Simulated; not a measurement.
**Nudged elastic band run: CH$_{9}$NOSi$_{2}$**

The input (input.yaml):

```yaml
crystal:
  periodic: [false, false, false]
  atoms:
    - { symbol: C, position_ang: [-1.382884, -0.443775, 1.364677] }
    - { symbol: "N", position_ang: [0.048826, -0.165634, 1.377585] }
    - { symbol: Si, position_ang: [1.133341, -0.088058, 0.034353] }
    - { symbol: O, position_ang: [1.701614, -1.538852, -0.595823] }
    - { symbol: Si, position_ang: [0.142704, 1.182679, -1.685831] }
    - { symbol: H, position_ang: [-1.799093, -0.188424, 0.384075] }
    - { symbol: H, position_ang: [-1.622149, -1.500258, 1.560759] }
    - { symbol: H, position_ang: [-1.911199, 0.166096, 2.10947] }
    - { symbol: H, position_ang: [0.473735, -0.327304, 2.285025] }
    - { symbol: H, position_ang: [2.370587, 0.536201, 0.562575] }
    - { symbol: H, position_ang: [1.067374, -2.070993, -1.096297] }
    - { symbol: H, position_ang: [1.115698, 1.391673, -2.795689] }
    - { symbol: H, position_ang: [-0.303783, 2.520243, -1.202294] }
    - { symbol: H, position_ang: [-1.047772, 0.497206, -2.273784] }
basis:
  gaussian: { orbitals: "6-31G*" }
hamiltonian:
  xc: b3lyp
neb:
  order_check: false
  images: 5
  f_tol: 0.05
  max_iterations: 60
  initial_path: linear
  final_atoms:
    - { symbol: C, position_ang: [-1.41684514, -0.41488184, 1.23992908] }
    - { symbol: "N", position_ang: [-0.01301033, -0.05631881, 1.43547723] }
    - { symbol: Si, position_ang: [1.2101613, 0.76009979, 0.49156657] }
    - { symbol: O, position_ang: [1.86552378, -1.22884502, -0.77237205] }
    - { symbol: Si, position_ang: [0.00185932, 1.34408721, -1.51701556] }
    - { symbol: H, position_ang: [-1.70411611, -0.22496573, 0.20306422] }
    - { symbol: H, position_ang: [-1.5980208, -1.47942021, 1.45055058] }
    - { symbol: H, position_ang: [-2.08107763, 0.1723803, 1.88986537] }
    - { symbol: H, position_ang: [0.28645317, -0.25170778, 2.38686141] }
    - { symbol: H, position_ang: [2.79486005, -1.32421084, -0.50690623] }
    - { symbol: H, position_ang: [1.38016766, -1.88797882, -0.24808899] }
    - { symbol: H, position_ang: [1.00033381, 1.65324194, -2.58515146] }
    - { symbol: H, position_ang: [-0.81330167, 2.58905894, -1.34067251] }
    - { symbol: H, position_ang: [-0.92598841, 0.32026087, -2.09830663] }
```

Run as:

```bash
$ dft run input.yaml --threads 2 --pin off --max-ram 3072MiB --backend cpu --events-out ev --progress --plain --runs-dir out
```

Output, in part (warnings, iteration lines, the closing report on the highest movable image, with atoms numbered from 0):

```
NEB end point (image 0): max|allowed force component| = 1.428e-2 eV/Å (the criterion of neb.relax_end_points is 1.000e-2)
NEB end point (image 6): max|allowed force component| = 1.686e-2 eV/Å (the criterion of neb.relax_end_points is 1.000e-2)
NEB iter   1: max|band force component| = 1.121e1 eV/Å  barrier→ = 4.4528 eV  barrier← = 2.2654 eV  Δτ_max = 0.1982 Å  (188 SCF iters)
NEB iter   2: max|band force component| = 2.605e0 eV/Å  barrier→ = 3.0570 eV  barrier← = 0.8696 eV  Δτ_max = 0.1641 Å  (148 SCF iters)
NEB iter   3: max|band force component| = 1.089e0 eV/Å  barrier→ = 2.8220 eV  barrier← = 0.6346 eV  Δτ_max = 0.1937 Å  (146 SCF iters)
NEB iter   4: max|band force component| = 7.690e-1 eV/Å  barrier→ = 2.7439 eV  barrier← = 0.5566 eV  Δτ_max = 0.2000 Å  (143 SCF iters)
NEB iter   5: max|band force component| = 5.103e-1 eV/Å  barrier→ = 2.6635 eV  barrier← = 0.4762 eV  Δτ_max = 0.1997 Å  (138 SCF iters)
NEB iter   6: max|band force component| = 8.537e-1 eV/Å  barrier→ = 2.6295 eV  barrier← = 0.4422 eV  Δτ_max = 0.0998 Å  (143 SCF iters)
NEB iter   7: max|band force component| = 1.477e0 eV/Å  barrier→ = 2.5671 eV  barrier← = 0.3798 eV  Δτ_max = 0.0500 Å  (136 SCF iters)
NEB iter   8: max|band force component| = 4.153e-1 eV/Å  barrier→ = 2.4996 eV  barrier← = 0.3123 eV  CI = image 4  Δτ_max = 0.1010 Å  (137 SCF iters)
NEB iter   9: max|band force component| = 8.731e-1 eV/Å  barrier→ = 2.5485 eV  barrier← = 0.3612 eV  CI = image 4  Δτ_max = 0.0505 Å  (141 SCF iters)
NEB iter  10: max|band force component| = 8.478e-1 eV/Å  barrier→ = 2.5649 eV  barrier← = 0.3776 eV  CI = image 4  Δτ_max = 0.1016 Å  (135 SCF iters)
NEB iter  11: max|band force component| = 1.125e0 eV/Å  barrier→ = 2.6528 eV  barrier← = 0.4654 eV  CI = image 4  Δτ_max = 0.1979 Å  (144 SCF iters)
NEB iter  12: max|band force component| = 1.214e0 eV/Å  barrier→ = 3.0122 eV  barrier← = 0.8248 eV  CI = image 4  Δτ_max = 0.1978 Å  (143 SCF iters)
NEB iter  13: max|band force component| = 1.761e0 eV/Å  barrier→ = 3.1342 eV  barrier← = 0.9469 eV  CI = image 4  Δτ_max = 0.2000 Å  (138 SCF iters)
NEB iter  14: max|band force component| = 7.002e-1 eV/Å  barrier→ = 3.4140 eV  barrier← = 1.2267 eV  CI = image 4  Δτ_max = 0.0976 Å  (142 SCF iters)
NEB iter  15: max|band force component| = 5.920e-1 eV/Å  barrier→ = 3.3089 eV  barrier← = 1.1216 eV  CI = image 4  Δτ_max = 0.2000 Å  (135 SCF iters)
NEB iter  16: max|band force component| = 3.307e-1 eV/Å  barrier→ = 3.2403 eV  barrier← = 1.0529 eV  CI = image 4  Δτ_max = 0.1156 Å  (142 SCF iters)
NEB iter  17: max|band force component| = 2.340e-1 eV/Å  barrier→ = 3.2271 eV  barrier← = 1.0398 eV  CI = image 4  Δτ_max = 0.0943 Å  (139 SCF iters)
NEB iter  18: max|band force component| = 1.745e-1 eV/Å  barrier→ = 3.2218 eV  barrier← = 1.0344 eV  CI = image 4  Δτ_max = 0.0746 Å  (139 SCF iters)
NEB iter  19: max|band force component| = 7.980e-2 eV/Å  barrier→ = 3.2199 eV  barrier← = 1.0326 eV  CI = image 4  Δτ_max = 0.1241 Å  (138 SCF iters)
NEB iter  20: max|band force component| = 1.712e-1 eV/Å  barrier→ = 3.2192 eV  barrier← = 1.0319 eV  CI = image 4  Δτ_max = 0.0628 Å  (129 SCF iters)
NEB iter  21: max|band force component| = 2.238e-1 eV/Å  barrier→ = 3.2188 eV  barrier← = 1.0315 eV  CI = image 4  Δτ_max = 0.0313 Å  (137 SCF iters)
NEB iter  22: max|band force component| = 1.765e-1 eV/Å  barrier→ = 3.2186 eV  barrier← = 1.0313 eV  CI = image 4  Δτ_max = 0.0313 Å  (137 SCF iters)
NEB iter  23: max|band force component| = 5.293e-2 eV/Å  barrier→ = 3.2183 eV  barrier← = 1.0310 eV  CI = image 4  Δτ_max = 0.0627 Å  (133 SCF iters)
NEB iter  24: max|band force component| = 5.546e-2 eV/Å  barrier→ = 3.2181 eV  barrier← = 1.0308 eV  CI = image 4  Δτ_max = 0.0314 Å  (141 SCF iters)
NEB iter  25: max|band force component| = 4.322e-2 eV/Å  barrier→ = 3.2180 eV  barrier← = 1.0307 eV  CI = image 4  Δτ_max = 0.0000 Å  (264 SCF iters)
Total energy: -20474.25633699 eV, -752.4150424350 hartree
Atom 0 at    -1.479332    -0.455852     1.232509 Å, force     0.003581     0.003017     0.000236 eV/Å
Atom 1 at    -0.036117    -0.262081     1.347601 Å, force    -0.005773    -0.006569     0.006544 eV/Å
Atom 2 at     1.140629     0.310265     0.217330 Å, force    -0.000958     0.004340    -0.002699 eV/Å
Atom 3 at     1.934172    -1.231775    -0.782035 Å, force     0.001780    -0.002383    -0.002202 eV/Å
Atom 4 at     0.028737     1.352640    -1.589630 Å, force     0.001866     0.001601    -0.002411 eV/Å
Atom 5 at    -1.813511    -0.152675     0.236802 Å, force    -0.000782    -0.001548    -0.000604 eV/Å
Atom 6 at    -1.764092    -1.508619     1.369765 Å, force     0.000798     0.001648     0.001192 eV/Å
Atom 7 at    -2.028723     0.144708     1.969497 Å, force    -0.002412    -0.000483    -0.001781 eV/Å
Atom 8 at     0.317444    -0.492115     2.270259 Å, force     0.001717    -0.000794    -0.001162 eV/Å
Atom 9 at     2.562667    -0.470784     0.079350 Å, force     0.000290    -0.002130    -0.000176 eV/Å
Atom 10 at     1.735277    -2.057862    -0.299941 Å, force     0.000340     0.002489     0.002301 eV/Å
Atom 11 at     1.041564     1.737669    -2.610023 Å, force    -0.001344     0.000951    -0.001387 eV/Å
Atom 12 at    -0.680615     2.592996    -1.158072 Å, force     0.000922     0.000227     0.000985 eV/Å
Atom 13 at    -0.971100     0.464284    -2.254610 Å, force    -0.000025    -0.000368     0.001164 eV/Å
Dipole moment:    -0.288507    -0.352676     0.500262 e Å
```

The forces met the threshold. The profile has 2 maxima (images 1, 4) with wells between them (image 2): this band takes more than one step, which may be the mechanism or a detour left from its start path. A structure lower than the first end lies on the path between it and the top, so the climb from that side starts below the end, which may itself be a saddle point or a shallow side well. Neighbouring images differ by up to 2.5 eV, so the band resolves the path poorly. Another band between the same ends (5 images) ends at a top of the same energy, where a vibrational analysis finds 1 clearly imaginary mode. The orbitals stay closed-shell, which can raise the energy where a bond breaks towards radicals; this wasn't checked here.

Final band (atoms are numbered from 1 in the order of the input):

```
image  path coordinate (Å)  energy (eV)  Si3–O4 (Å)  Si3–H10 (Å)  O4–H10 (Å)
    0                 0.00         0.00        1.68         1.48        2.47
    1                 0.79         0.05        1.68         1.49        2.54
    2                 1.58        -0.01        1.68         1.49        2.59
    3                 2.37         0.72        1.70         1.48        2.13
    4                 3.16         3.22        2.00         1.63        1.31
    5                 3.88         2.28        2.39         2.35        0.98
    6                 4.61         2.19        2.45         2.80        0.97
```

Run time: 5.7 min on 2 threads of AMD EPYC 7B13 (Zen 3) (shared host), peak memory 0.26 GiB.
